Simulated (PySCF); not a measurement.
Isomers of C6H7NO.

All values: PBE0/def2-SVPD (PySCF) at GFN2-xTB geometries, gas phase, one conformer each. Core orbitals are frozen in the response; Δα² is half the sum of the squared differences of the principal polarisabilities.

Question: Rank by HOMO energy, lowest first.
A. `[N:1]#[C:2][C@@H:3]1[CH2:4][CH2:5][CH:6]=[CH:7][O:8]1` with C2–C3–C4–C5 -63°, C3–C4–C5–C6 -46°, C4–C5–C6–C7 18°, C6–C7–O8–C3 10°
B. `[CH:1]#[C:2][C@H:3]([C:4]#[N:5])[CH2:6][O:7][CH3:8]` with C2–C3–C6–O7 -169°, C3–C6–O7–C8 -176°
C. `[CH2:1]=[N:2][C:3]1=[CH:4][O:5][CH:6]=[CH:7][CH2:8]1` with C1–N2–C3–C4 42°
D. `[CH:1]#[C:2][C@H:3]1[CH2:4][CH2:5][NH:6][C:7]1=[O:8]` with C2–C3–C4–C5 88°, C3–C4–C5–N6 28°, C4–C5–N6–C7 -19°, C5–N6–C7–O8 -179°

Answer: B (-8.12 eV), D (-7.23 eV), A (-6.97 eV), C (-6.00 eV).

Question: Rank by mean static polarisability, lowest first.
A. `[CH2:1]=[N:2][C:3]1=[CH:4][O:5][CH:6]=[CH:7][CH2:8]1` with C1–N2–C3–C4 42°
B. `[CH:1]#[C:2][C@H:3]1[CH2:4][CH2:5][NH:6][C:7]1=[O:8]` with C2–C3–C4–C5 88°, C3–C4–C5–N6 28°, C4–C5–N6–C7 -19°, C5–N6–C7–O8 -179°
C. `[N:1]#[C:2][C@@H:3]1[CH2:4][CH2:5][CH:6]=[CH:7][O:8]1` with C2–C3–C4–C5 -63°, C3–C4–C5–C6 -46°, C4–C5–C6–C7 18°, C6–C7–O8–C3 10°
D. `[CH:1]#[C:2][C@H:3]([C:4]#[N:5])[CH2:6][O:7][CH3:8]` with C2–C3–C6–O7 -169°, C3–C6–O7–C8 -176°

Answer: C (10.68 Å³), B (11.21 Å³), D (11.43 Å³), A (12.12 Å³).

All values together:

```json
{"SMILES": "C=NC1=COC=CC1", "μ (D)": "0.79", "HOMO (eV)": "-6.00", "LUMO (eV)": "-1.12", "α (Å³)": "12.12", "Δα (Å³)": "7.34"}
{"SMILES": "C#C[C@H](C#N)COC", "μ (D)": "4.47", "HOMO (eV)": "-8.12", "LUMO (eV)": "0.10", "α (Å³)": "11.43", "Δα (Å³)": "4.45"}
{"SMILES": "C#C[C@H]1CCNC1=O", "μ (D)": "4.32", "HOMO (eV)": "-7.23", "LUMO (eV)": "0.22", "α (Å³)": "11.21", "Δα (Å³)": "2.95"}
{"SMILES": "N#C[C@@H]1CCC=CO1", "μ (D)": "3.63", "HOMO (eV)": "-6.97", "LUMO (eV)": "0.09", "α (Å³)": "10.68", "Δα (Å³)": "1.33"}
```

Conformers: `[CH2:1]=[N:2][C:3]1=[CH:4][O:5][CH:6]=[CH:7][CH2:8]1` with C1–N2–C3–C4 42°; `[CH:1]#[C:2][C@H:3]([C:4]#[N:5])[CH2:6][O:7][CH3:8]` with C2–C3–C6–O7 -169°, C3–C6–O7–C8 -176°; `[CH:1]#[C:2][C@H:3]1[CH2:4][CH2:5][NH:6][C:7]1=[O:8]` with C2–C3–C4–C5 88°, C3–C4–C5–N6 28°, C4–C5–N6–C7 -19°, C5–N6–C7–O8 -179°; `[N:1]#[C:2][C@@H:3]1[CH2:4][CH2:5][CH:6]=[CH:7][O:8]1` with C2–C3–C4–C5 -63°, C3–C4–C5–C6 -46°, C4–C5–C6–C7 18°, C6–C7–O8–C3 10°.

Timing: 4 timed runs behind this (TDDFT PBE0/def2-SVPD; inputs of 15 atoms) took 19 to 38 s of wall time each, on one thread of various AMD EPYC, Arm Neoverse and Intel Xeon processors. The hosts were shared with other jobs.
